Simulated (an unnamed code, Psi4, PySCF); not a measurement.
C$_{4}$H$_{9}$NO, charge -1, doublet, at a GFN2-xTB geometry (a state made from the parent by changing its charge; the spin is typed, not shown lowest) (in this run its highest filled SCF level lies above zero, so its values depend strongly on the basis, on diffuse functions most of all). Base run: WB97X/def2-SVP run with PySCF.

Geometry (Å):
```xyz
15

C     -1.3280     0.2865    -0.9974
N     -0.5472     0.4838     0.2144
C     -1.2737    -0.0277     1.3546
C      0.7861    -0.1742     0.1358
C      1.7853     0.7584    -0.5300
O      0.8537    -1.4636    -0.0263
H     -2.2951     0.8058    -0.9211
H     -0.7737     0.7055    -1.8376
H     -1.5202    -0.7797    -1.2049
H     -0.6932     0.1780     2.2552
H     -1.4413    -1.1167     1.2970
H     -2.2500     0.4705     1.4370
H      2.7966     0.3830    -0.3618
H      1.6576     0.8562    -1.6278
H      1.7015     1.7612    -0.1035
```
Charge -1, spin multiplicity 2.
Orbitals are unrestricted.
All else is at PySCF's defaults.

The same geometry, method and basis name were run in the unnamed code and Psi4 and PySCF, at each program's defaults and at the settings that a row names. The base is PySCF at its defaults. Differences at the defaults can come from grids, fitting, cores and function types together.

```
code and settings                                                                             ΔE vs base (µEh)  basis functions      E (Eh)  SCF cycles
--------------------------------------------------------------------------------------------  ----------------  ---------------  ----------  ----------
PySCF, defaults (exact integrals, its default grid, spherical functions)                                   0.0              129  -287.46556          14
Psi4, defaults (density fitting with its default set, its default grid, spherical functions)             -71.9              129  -287.46563          10
unnamed code, defaults (factorised integrals, its default grid, spherical functions)                            -3.2              129  -287.46557           -
PySCF, density fitting with def2-universal-jkfit                                                         -78.4              129  -287.46564          14
PySCF, fine grid                                                                                          -6.4              129  -287.46557          14
Psi4, exact integrals, spherical functions, fine grid                                                     -6.2              129  -287.46557          15
unnamed code, high accuracy                                                                                     -6.1              129  -287.46557           -
```

Open shells are given as the SCF converged; they aren't shown to be the lowest states, and a large step between rows can be another state.
